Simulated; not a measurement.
Reactions of C2F4O (`O=C(F)C(F)(F)F`).

Isolated molecules relaxed with PBE0-D4/def2-TZVP; ΔE leaves out vibrations. CCSD(T)/CBS is the MP2 limit (def2-TZVPP, def2-QZVPP) plus CCSD(T) − MP2 in def2-TZVPP, frozen cores. This one scheme is used for every species. DFT in def2-TZVPP. Elements past krypton have def2 core potentials. For Se, Sn outer-core shells are correlated without core-valence functions, which leaves a few kJ/mol of doubt a bond. Scalar relativity is left out up to krypton.

```json
{"reaction": "`O=C(F)C(F)(F)F` + CH₃OH → `COC(=O)C(F)(F)F` + H–F", "B97M-V (eV)": "-0.51", "RPA@PBE/def2-TZVPP (eV)": "-0.57", "CCSD(T)/CBS(def2) (eV)": "-0.63"}
{"reaction": "`O=C(F)C(F)(F)F` + `[SnH4]` → `F[C](F)(F)[SnH3]` + `O=CF`", "B97M-V (eV)": "0.03", "RPA@PBE/def2-TZVPP (eV)": "-0.11", "CCSD(T)/CBS(def2) (eV)": "-0.19"}
{"reaction": "`O=C(F)C(F)(F)F` + HCl → `O=C(Cl)C(F)(F)F` + H–F", "B97M-V (eV)": "0.20", "RPA@PBE/def2-TZVPP (eV)": "0.17", "CCSD(T)/CBS(def2) (eV)": "0.08"}
{"reaction": "`O=C(F)C(F)(F)F` + `C[SeH]` → `C[Se]C(F)(F)F` + `O=CF`", "B97M-V (eV)": "-0.02", "RPA@PBE/def2-TZVPP (eV)": "-0.04", "CCSD(T)/CBS(def2) (eV)": "-0.10"}
```

Largest T1 diagnostic: 0.016, for `O=CF`.

Wall times of runs on species here: PBE0-D4/def2-TZVP vibrational analysis (11 runs), 1.2 s to 2.4 min each. They ran on 2 to 4 threads of various AMD EPYC and Arm Neoverse processors (where recorded), plus one NVIDIA H100 GPU for 2 of the runs. Some shared hosts and GPUs; development build.
